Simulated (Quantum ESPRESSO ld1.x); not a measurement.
The einsteinium ion Es3+, configuration [Rn] 5f10.

Calculated with ld1.x of Quantum ESPRESSO 7.5: scalar-relativistic Kohn-Sham, BLYP, spin-unpolarised, spherical densities, point nucleus.

Energy parts (eV):
part                      energy
total                  -920581.8
kinetic                1124764.2
electron-nucleus      -2366538.9
Hartree                 335911.9
exchange-correlation    -14719.0

Orbitals (lengths in bohr, moments of r in powers of bohr; r(90%) holds 90 % of the orbital's charge):
| orbital | occ. | eigenvalue (eV) | r(90%) | <1/r> | <r^2> |
|---|---|---|---|---|---|
| 1s | 2 | -139417 | 0.0227 | 142.0 | 0.0002103 |
| 2s | 2 | -26852.2 | 0.0801 | 33.45 | 0.003112 |
| 2p | 6 | -21633.8 | 0.0799 | 26.56 | 0.002917 |
| 3s | 2 | -6956.46 | 0.194 | 12.21 | 0.01999 |
| 3p | 6 | -5534.20 | 0.207 | 10.31 | 0.02219 |
| 3d | 10 | -4449.17 | 0.195 | 9.474 | 0.01861 |
| 4s | 2 | -1867.32 | 0.405 | 5.348 | 0.09083 |
| 4p | 6 | -1404.89 | 0.446 | 4.593 | 0.1086 |
| 4d | 10 | -991.694 | 0.472 | 4.144 | 0.1175 |
| 4f | 14 | -571.115 | 0.476 | 3.805 | 0.1117 |
| 5s | 2 | -450.228 | 0.812 | 2.469 | 0.3719 |
| 5p | 6 | -302.461 | 0.929 | 2.097 | 0.4806 |
| 5d | 10 | -161.609 | 1.10 | 1.761 | 0.6494 |
| 6s | 2 | -86.9883 | 1.79 | 1.054 | 1.774 |
| 6p | 6 | -52.0858 | 2.27 | 0.8193 | 2.789 |
| 5f | 10 | -33.6543 | 1.74 | 1.214 | 1.446 |

The highest occupied level is 5f at -33.654 eV. For comparison, the ionisation energy in NIST's Atomic Spectra Database is 38.8 eV (semi-empirical). In exact Kohn-Sham theory the highest level is minus the ionisation energy, but local and semilocal functionals leave it too shallow, through self-interaction and a potential that decays too fast; potentials with the right tail come closer. Summed over all electrons, <r^2> = 48.82 bohr^2, which gives a Langevin (diamagnetic) susceptibility term of -38.7 x 10^-6 cm^3/mol. The density falls to 0.001 e/bohr^3 at r = 3.35 bohr.

Beside tabulated values, note that spin-unpolarised runs miss the spin-polarisation part of the exchange energy of open shells, and scalar-relativistic runs lack spin-orbit coupling.

Cost: the calculation behind this needed 0.91 s of wall time on one thread of Intel Xeon at 2.6 GHz. The host was shared with other jobs, which can slow a run.
